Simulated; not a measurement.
The numbers below are computed, except where a source is named.
All-electron atom: Sn4+ in [Kr] 4d10. Level of theory: scalar-relativistic Kohn-Sham, XLYP, spin-polarised, spherical densities, finite nucleus; Fermi nuclear charge, rms radius 4.6519 fm (a radial shooting solver on a logarithmic mesh with Libxc functionals).

Local quantities along the radius. ELF = 1/(1 + alpha^2) is the electron localisation function; alpha = (tau - tau_W)/tau_unif compares the Pauli kinetic energy density with that of the uniform gas (summed over spins); s = |grad rho|/(2 (3 pi^2)^(1/3) rho^(4/3)) is the reduced gradient. tau is taken from the large components.

r (bohr)	ELF	alpha	s
0.001759	0.999	0.02355	0.6087
0.002309	0.999	0.02472	0.5623
0.003055	0.999	0.02690	0.5307
0.004042	0.999	0.03056	0.5132
0.005348	0.999	0.03660	0.5087
0.007075	0.998	0.04682	0.5172
0.009287	0.996	0.06438	0.5390
0.01229	0.990	0.09898	0.5773
0.01626	0.971	0.1724	0.6328
0.02151	0.895	0.3428	0.6979
0.02846	0.650	0.7335	0.7301
0.03736	0.366	1.315	0.6282
0.04943	0.345	1.379	0.3869
0.06541	0.582	0.8473	0.2831
0.08654	0.751	0.5753	0.3659
0.1136	0.668	0.7043	0.4990
0.1503	0.361	1.331	0.4810
0.1989	0.405	1.211	0.2373
0.2631	0.714	0.6330	0.2858
0.3482	0.733	0.6032	0.5397
0.457	0.305	1.508	0.7301
0.6046	0.297	1.537	0.2415
0.8	0.748	0.5807	0.3009
1.059	0.736	0.5994	0.5923
1.401	0.481	1.040	1.027
1.838	0.157	2.316	1.859
2.432	0.020	6.917	4.037
3.218	0.001	32.49	11.81
4.258	0.000	327.2	50.85

On this mesh the ELF has minima near r = 0.043, 0.17, 0.53 bohr, which separate the shells, and maxima near 0.087 (0.75), 0.30 (0.77), 0.92 (0.78).

Run time: the calculation behind this took 0.3 s of wall time on one thread (processor not recorded).
